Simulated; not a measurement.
Results of a calculation; reference values are marked as such.
Ionisation of the fermium ion Fm+, [Rn] 5f12 7s1, to Fm2+, [Rn] 5f12, under several functionals. Scalar-relativistic Kohn-Sham, spin-polarised, spherical densities, finite nucleus; open shells are filled with parallel spins first (spin-orbit coupling, left out, can overturn this in heavy ions); a radial shooting solver on a logarithmic mesh with Libxc functionals.

revPBE: E(Fm+) (hartree) -34693.1641; Exc (hartree) -550.9398; IE (eV) 12.696; -e(HOMO) (eV) 9.813; <r> HOMO (bohr) 3.483; IE error (eV) +0.296
BLYP: E(Fm+) (hartree) -34693.8959; Exc (hartree) -551.5960; IE (eV) 12.916; -e(HOMO) (eV) 9.892; <r> HOMO (bohr) 3.461; IE error (eV) +0.516
RPBE: E(Fm+) (hartree) -34693.4179; Exc (hartree) -551.1957; IE (eV) 12.714; -e(HOMO) (eV) 9.784; <r> HOMO (bohr) 3.493; IE error (eV) +0.314
exchange-only B88: E(Fm+) (hartree) -34688.3903; Exc (hartree) -546.0491; IE (eV) 12.365; -e(HOMO) (eV) 9.521; <r> HOMO (bohr) 3.526; IE error (eV) -0.035
B86b exchange with PBE correlation: E(Fm+) (hartree) -34694.5355; Exc (hartree) -552.2744; IE (eV) 12.851; -e(HOMO) (eV) 9.944; <r> HOMO (bohr) 3.469; IE error (eV) +0.451
exchange-only r2SCAN: E(Fm+) (hartree) -34690.2418; Exc (hartree) -543.8933; IE (eV) 11.890; -e(HOMO) (eV) 9.467; <r> HOMO (bohr) 3.598; IE error (eV) -0.510

NIST Atomic Spectra Database: 12.4 eV (semi-empirical). Closest: exchange-only B88. The Delta-SCF values span 1.03 eV, the total energies 6.15 hartree. The highest occupied level is 7s. Open shells are spherical and high-spin; term and fine-structure splittings are not resolved. Spin-orbit splitting is averaged out at the scalar-relativistic level.

Timing: 12 timed runs behind this needed 0.34 to 0.49 s of wall time each (median 0.36 s), on one thread (processor not recorded).
